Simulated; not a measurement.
Sc+, configuration [Ar] 3d1 4s1 (the NIST ground configuration). All-electron calculation, scalar-relativistic Kohn-Sham, LDA (Slater exchange, Perdew-Wang correlation), spin-polarised, spherical densities, point nucleus; open shells are filled with parallel spins first. Program: a radial shooting solver on a logarithmic mesh with Libxc functionals.

Normalised radial functions P(r) = r R(r), r in bohr:

```
   r/bohr * 2p down, o 4s down (the largest magnitude, 1.75, reaches the edge; | marks zero, & curves that meet)
 0.007004                             *o
 0.008025                             *o
 0.009121                             *o
  0.01045                             *o
  0.01197                             |&
  0.01372                             |&
  0.01559                             |&
  0.01786                             |&
  0.02046                             |o*
  0.02344                             |o*
  0.02664                             |o*
  0.03052                             |o *
  0.03497                             | o *
  0.04007                             | o  *
  0.04554                             |o    *
  0.05217                             |o     *
  0.05977                             |o       *
  0.06848                             |o         *
  0.07783                             |o          *
  0.08917                             o              *
   0.1022                             o                *
    0.117                            o|                  *
    0.133                            o|                    *
   0.1524                           o |                       *
   0.1746                           o |                        *
      0.2                          o  |                          *
   0.2274                          o  |                          *
   0.2605                          o  |                          *
   0.2984                           o |                        *
   0.3419                            o|                      *
   0.3886                            o|                    *
   0.4452                             |o               *
   0.5101                             | o           *
   0.5844                             |  o      *
   0.6642                             |   o  *
   0.7609                             |   o*
   0.8718                             |  *o
   0.9988                             | * o
    1.135                             |*o
    1.301                             &
     1.49                           o *
    1.707                         o   *
     1.94                       o     *
    2.223                     o       *
    2.547                    o        *
    2.918                    o        *
    3.316                    o        *
    3.799                     o       *
    4.353                      o      *
    4.987                        o    *
    5.668                         o   *
    6.493                           o *
    7.439                            o*
    8.523                            o*
    9.687                             &
     11.1                             &
```

2p down: eigenvalue -394.92 eV, 0 radial nodes, <r> = 0.308 bohr, 90 % of the charge inside 0.508 bohr. 4s down (empty): eigenvalue -9.089 eV, 3 radial nodes at r = 0.0958, 0.413, 1.32 bohr, <r> = 3.39 bohr, 90 % of the charge inside 5.03 bohr.

The run behind this took 0.21 s on one thread (processor not recorded).
